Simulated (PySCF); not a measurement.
# Finite-field polarisability of Al (aluminium, neutral)

[Ne] 3s2 3p1, 2P determinant. All numbers are calculated (PySCF 2.14, no relativity, point nucleus, in aug-cc-pV(D+d)Z (5s4p3d, 32 functions)). Frozen: [Ne]. Energy changes in a uniform field (μhartree):

```tsv
axis	F (au)	HF	MP2	CCSD	CCSD(T)
x	0.002	-101.698	-98.874	-95.343	-95.286
x	0.004	-406.854	-395.556	-381.441	-381.214
y	0.0016	-100.249	-98.344	-94.165	-94.089
y	0.0032	-401.930	-394.291	-377.537	-377.229
```

By symmetry the remaining axis equals x.

(1) Derive α along x at CCSD(T) from the two fields.

(2) And the mean polarisability at each level?

## Answers

(1) With ΔE = −αF²/2 − γF⁴/24, α = −(16 ΔE(F) − ΔE(2F))/(6F²) = 47.64 bohr³.

(2) The components xx, yy, zz at CCSD(T) are 47.64, 73.45, 47.64, the third axis being equal by symmetry to one of the two computed. Means: HF 59.98, MP2 58.55, CCSD 56.28, CCSD(T) 56.24 bohr³. Reference: 57.8 ± 1 bohr³ (recommended; Schwerdtfeger and Nagle, table of static dipole polarizabilities (2023 update)).
